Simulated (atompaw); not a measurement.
# Before and after: PAW (atompaw) potential for thorium

| Property | Result |
| --- | --- |
| Element | Th |
| Generator | atompaw 4.2.0.5 |
| Type | PAW |
| Functional | LDA (PW92) |
| Relativity | scalar-relativistic |
| Frozen core | [Xe] 4f14 5d10 |
| Valence charge | 12 |
| Reference configuration | 5f0 6s2 6p6 6d2 7s2 7p0 |
| Partial waves | 6s (bound): rc 1.95 bohr; 7s (bound): rc 3.00 bohr; 6p (bound): rc 2.70 bohr; 7p (bound, empty): rc 2.80 bohr; 6d (bound): rc 3.00 bohr; 6d channel at 3.1 Ry: rc 3.00 bohr; 5f (bound, empty): rc 1.50 bohr; 5f channel at 1.25 Ry: rc 3.00 bohr |
| Local potential | bessel scheme, radius 2.75 bohr |
| Core correction | smooth core density matched at 2.75 bohr |
| Augmentation charge | sinc compensation charge, radius 2.30 bohr; PAW radius 3.00 bohr; waves and projectors: custom rrkj vanderbiltortho |

All-electron outer shells of the reference configuration (LDA (PW92), scalar-relativistic, ld1.x):

```
shell  level (eV)  outermost node (bohr)  outermost maximum (bohr)
   5p     -190.54                   0.42                      0.73
   5d      -90.97                   0.44                      0.84
   6s      -46.17                   0.81                      1.40
   6p      -23.48                   0.92                      1.67
   7s       -4.57                   1.82                      3.49
   5f       -3.99                   0.46                      1.15
   6d       -3.21                   1.13                      2.43
   7p       -1.33                   2.27                      4.89
```

Change: wave 6s (bound): rc 1.95 bohr becomes 6s (bound): rc 1.64 bohr.

Cutoffs: the cutoffs (Ry, on a coarse ladder) from which the occupation-weighted sum of valence levels, in a spherical-Bessel basis at the reference potential, stays within 10 and 1 mRy of its value at 400 Ry; they do not see the model core or the augmentation charge, which bear on the density cutoff.

Question: What does the change do?

Answer: The potential gets harder (12 Ry and 21 Ry → 15 Ry and 35 Ry); the range in which the s phases agree widens (upper end 2.1 → 3.6); neither file shows a bound ghost.

```tsv
quantity	base	changed
cutoff, loose	12 Ry	15 Ry
cutoff, tight	21 Ry	35 Ry
loose cutoff by channel (10 mRy a level)	s 10 Ry, p 8 Ry, d 8 Ry	s 12 Ry, p 8 Ry, d 8 Ry
bound ghosts	none	none
s: phases at 3.02 bohr within 0.05 rad from the reference energy up to (Ry; the scan ends near 5)	2.1	3.6
p: phases at 3.02 bohr within 0.05 rad from the reference energy up to (Ry; the scan ends near 5)	1.1	1.1
d: phases at 3.02 bohr within 0.05 rad from the reference energy up to (Ry; the scan ends near 5)	to the end of the scan	to the end of the scan
f: phases at 3.02 bohr within 0.05 rad from the reference energy up to (Ry; the scan ends near 5)	to the end of the scan	to the end of the scan
lowest overlap eigenvalue by channel	s 0.42, p 0.12, d 0.85, f 0.56	s 0.51, p 0.12, d 0.85, f 0.56
```

Base: The cutoffs count occupied waves only; the empty 5f level needs 55 Ry at the loose tolerance. Changed file: The cutoffs count occupied waves only; the empty 5f level needs 55 Ry at the loose tolerance. The cutoffs see the waves, projectors and local potential, not the compensation charge or the core.

Timing: two timed runs behind this took 14 s of wall time each, on one thread (processor not recorded).
